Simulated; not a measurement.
Reactions of BH$_{7}$N$_{2}$Si (`NB[SiH2]N`).

Program: an electronic-structure code. Geometries: PBE0-D4/def2-TZVP. ΔE: electronic, gas phase. CBS: MP2 limit from def2 TZ/QZ plus the TZ coupled-cluster correction, frozen cores. This one scheme is used for every species. Functionals use def2-TZVPP. For Se outer-core shells are correlated without core-valence functions, which leaves a few kJ/mol of doubt a bond. Scalar relativity is left out up to krypton. One conformer a species, not always the lowest.

```json
{"reaction": "`NB[SiH2]N` + `N[SiH](O)[SiH2][SiH3]` → `N[SiH2][SiH](N)O` + `NB[SiH2][SiH3]`", "CCSD/CBS(def2) (eV)": "-0.01", "MP2/CBS(def2) (eV)": "-0.02", "PBE-D4 (eV)": "-0.04", "CCSD(T)/CBS(def2) (eV)": "-0.01"}
{"reaction": "`NB[SiH2]N` + CH₃NH₂ → `CNBN` + `N[SiH3]`", "CCSD/CBS(def2) (eV)": "-1.27", "MP2/CBS(def2) (eV)": "-1.33", "PBE-D4 (eV)": "-1.17", "CCSD(T)/CBS(def2) (eV)": "-1.25"}
{"reaction": "`NB[SiH2]N` + `[CH3][AlH][OH]` → `[CH3][AlH][O]BN` + `N[SiH3]`", "CCSD/CBS(def2) (eV)": "-1.51", "MP2/CBS(def2) (eV)": "-1.52", "PBE-D4 (eV)": "-1.32", "CCSD(T)/CBS(def2) (eV)": "-1.47"}
{"reaction": "`NB[SiH2]N` + H₂S → `N[SiH2]S` + `BN`", "CCSD/CBS(def2) (eV)": "-0.97", "MP2/CBS(def2) (eV)": "-1.07", "PBE-D4 (eV)": "-0.89", "CCSD(T)/CBS(def2) (eV)": "-0.97"}
{"reaction": "`NB[SiH2]N` + `OC(F)C1C=C1` → `N[SiH2]C(O)F` + `NBC1C=C1`", "CCSD/CBS(def2) (eV)": "-0.27", "MP2/CBS(def2) (eV)": "-0.34", "PBE-D4 (eV)": "-0.29", "CCSD(T)/CBS(def2) (eV)": "-0.28"}
{"reaction": "`NB[SiH2]N` + `N=CO` → `N=COBN` + `N[SiH3]`", "CCSD/CBS(def2) (eV)": "-1.35", "MP2/CBS(def2) (eV)": "-1.38", "PBE-D4 (eV)": "-1.17", "CCSD(T)/CBS(def2) (eV)": "-1.33"}
{"reaction": "`NB[SiH2]N` + `[SiH3][SeH]` → `NB[Se][SiH3]` + `N[SiH3]`", "CCSD/CBS(def2) (eV)": "-0.90", "MP2/CBS(def2) (eV)": "-1.02", "PBE-D4 (eV)": "-0.83", "CCSD(T)/CBS(def2) (eV)": "-0.91"}
{"reaction": "`NB[SiH2]N` + `CCOBF` → `NBBF` + `CCO[SiH2]N`", "CCSD/CBS(def2) (eV)": "0.46", "MP2/CBS(def2) (eV)": "0.46", "PBE-D4 (eV)": "0.61", "CCSD(T)/CBS(def2) (eV)": "0.48"}
{"reaction": "`NB[SiH2]N` + `N=C(F)S` → `N=C(F)S[SiH2]N` + `BN`", "CCSD/CBS(def2) (eV)": "-1.01", "MP2/CBS(def2) (eV)": "-1.12", "PBE-D4 (eV)": "-0.92", "CCSD(T)/CBS(def2) (eV)": "-1.01"}
{"reaction": "`NB[SiH2]N` + `C[Si](O)([SiH3])Cl` → `NB[SiH2][SiH3]` + `C[Si](N)(O)Cl`", "CCSD/CBS(def2) (eV)": "-0.56", "MP2/CBS(def2) (eV)": "-0.56", "PBE-D4 (eV)": "-0.56", "CCSD(T)/CBS(def2) (eV)": "-0.56"}
```

Largest T1 diagnostic: 0.015, for `NBBF`.

Wall-clock times of runs on species here (3 to 14 atoms): PBE-D4/def2-TZVPP single point (26 runs), 0.2 to 5.5 s each on 2 to 4 threads, plus one NVIDIA H100 GPU for one of the runs; PBE0-D4/def2-TZVPP single point (26 runs), 0.25 to 5.5 s each on 2 to 4 threads, plus one NVIDIA H100 GPU for one of the runs; PBE0-D4/def2-TZVP vibrational analysis (19 runs), 2.9 s to 6.3 min each on 2 to 4 threads; CCSD(T)/def2-TZVPP single point (26 runs), 0.3 s to 8.5 min each on 2 to 4 threads, plus one NVIDIA H100 GPU for one of the runs. They ran on various AMD EPYC, Arm Neoverse and Intel Xeon processors (where recorded). Some hosts and some GPUs were shared with other jobs. The program was a development build.
